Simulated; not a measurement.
Geometry (Å), basis cc-pwCVTZ:
```xyz
9

C     -2.10360    -0.24541     0.05048
C     -0.79346    -0.97745     0.15543
C      0.38579    -0.42647     0.06341
C      1.31852     0.52043    -0.08815
N      2.19219     1.29263    -0.21242
H     -1.95610     0.81979    -0.11458
H     -2.69389    -0.65516    -0.77306
H     -2.68343    -0.38712     0.96606
H     -0.85542    -2.05254     0.32150
```

Output of a run of the program:

```
Functional definition: HF
integrals: 3.27 GiB planned
1586 factors; integrals over basis functions are off by at most 1.3e-3 eV
mean field: 1.24 GiB planned
mean field evaluation 1: about -5662.5197 eV, gradient 2.4e1 eV
mean field evaluation 2: about -5662.5252 eV, gradient 2.4e1 eV
mean field evaluation 4: about -5666.0899 eV, gradient 5.4e0 eV
mean field evaluation 8: about -5666.4899 eV, gradient 9.7e-1 eV
mean field evaluation 16: about -5666.7089 eV, gradient 3.3e-5 eV
mean field evaluation 32: about -5666.7089 eV, gradient 9.0e-5 eV
mean field evaluation 64: about -5666.2190 eV, gradient 1.1e0 eV
mean field evaluation 96: about -5663.8915 eV, gradient 2.0e-2 eV
mean field evaluation 128: about -5663.8916 eV, gradient 1.2e-2 eV
mean field evaluation 160: about -5663.1183 eV, gradient 5.5e-2 eV
mean field -5666.70892836 eV, -208.2477120840 hartree, gradient 2.6e-6 eV, S^2 1.354152; 4 other end points of the search recorded, 0 dependent functions left out
determinant -5666.70892836 eV, -208.2477120840 hartree, with singles and doubles -5695.47110109 eV, -209.3047024361 hartree
determinant -5663.89156261 eV, -208.1441758025 hartree, with singles and doubles -5692.79871113 eV, -209.2064939163 hartree
reference -5666.70892836 eV, -208.2477120840 hartree; 18, 17 occupied and 253, 254 virtual orbitals, 1586 factors
second order -26.92583810 eV of doubles, -0.00000000 eV of singles
coupled cluster: 6.47 GiB planned
cycle   1  -28.70722838 eV  change    -6.4e0 eV  update   3.4e-2
cycle   2  -28.81988587 eV  change   -1.1e-1 eV  update   1.0e-2
cycle   3  -28.82115454 eV  change   -1.3e-3 eV  update   6.0e-3
cycle   4  -28.83735666 eV  change   -1.6e-2 eV  update   3.8e-3
cycle   5  -28.84720194 eV  change   -9.8e-3 eV  update   1.8e-3
cycle   6  -28.85166002 eV  change   -4.5e-3 eV  update   7.1e-4
cycle   7  -28.85264391 eV  change   -9.8e-4 eV  update   2.2e-4
cycle   8  -28.85298569 eV  change   -3.4e-4 eV  update   1.0e-4
cycle   9  -28.85303670 eV  change   -5.1e-5 eV  update   4.0e-5
cycle  10  -28.85303637 eV  change    3.3e-7 eV  update   1.8e-5
coupled cluster: 6.59 GiB planned
perturbative correction -1.21839987 eV, -0.0447753693 hartree
Total energy: -5696.78036460 eV, -209.3528169827 hartree
```

Task: Write an input that produces this run.

Result: This is not unique; one that fits is 
Input:
```yaml
crystal:
  periodic: [false, false, false]
  atoms:
    - {symbol: C, position_ang: [-2.10360464, -0.24540614, 0.05048341]}
    - {symbol: C, position_ang: [-0.79346234, -0.97744918, 0.15542814]}
    - {symbol: C, position_ang: [0.38579056, -0.42647010, 0.06340973]}
    - {symbol: C, position_ang: [1.31852493, 0.52042534, -0.08814731]}
    - {symbol: N, position_ang: [2.19219248, 1.29263228, -0.21242435]}
    - {symbol: H, position_ang: [-1.95609971, 0.81979115, -0.11458196]}
    - {symbol: H, position_ang: [-2.69389330, -0.65516419, -0.77305522]}
    - {symbol: H, position_ang: [-2.68342752, -0.38711613, 0.96606080]}
    - {symbol: H, position_ang: [-0.85541792, -2.05253638, 0.32150300]}
basis:
  gaussian:
    orbitals: cc-pwCVTZ.json
magnetization: {spin_polarized: true, initial_magnetization: 1}
correlation: {method: ccsd_t, frozen_orbitals: {C: 0, H: 0, N: 0}}
```
A basis named .json is the Basis Set Exchange file of that set.

The determinant is spin-contaminated: <S^2> is 1.35 against 0.75 for a pure state.
